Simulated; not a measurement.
Isolated molecules relaxed with PBE0-D4/def2-TZVP; ΔE leaves out vibrations. CCSD(T)/CBS is the MP2 limit (def2-TZVPP, def2-QZVPP) plus CCSD(T) − MP2 in def2-TZVPP, frozen cores. DFT in def2-TZVPP. B3LYP here is the variant with VWN-RPA as its local correlation; programs differ in this. One conformer a species, not always the lowest.

Consider the formal exchange of groups at a B–O bond: `BOC[SiH](F)F` + `CBCF` → `BC(F)BC` + `OC[SiH](F)F`.

(1) Is it downhill or uphill in electronic energy at CCSD(T)/CBS, and by how much? (An estimate is asked.)

(2) What do these levels give: PBE-D4, r2SCAN-D4, B3LYP-D4, PBE, B3LYP, SCS-MP2/def2-TZVPP? (Estimate.)

Largest T1 diagnostic among the species: 0.013.

## Answers

(1) The calculation gave: Uphill: ΔE = +132.8 kJ/mol.

(2) The calculation gave: PBE-D4 124.0, r2SCAN-D4 127.4, B3LYP-D4 135.5, PBE 125.3, B3LYP 137.5, SCS-MP2/def2-TZVPP 139.1 kJ/mol.

In def2-TZVPP, CCSD(T) changes the Hartree–Fock value by −10.4 kJ/mol (the triples alone add −0.8 kJ/mol) and MP2 changes it by −9.7 kJ/mol.

Wall times of runs on species here (9 to 12 atoms): PBE-D4/def2-TZVPP single point (4 runs), 1.5 to 3.3 s each; CCSD(T)/def2-TZVPP single point (4 runs), 57 s to 2.9 min each. They ran on 2 to 4 threads of various Arm Neoverse and Intel Xeon processors. The hosts were shared, so the times are rough. The program was a development build.
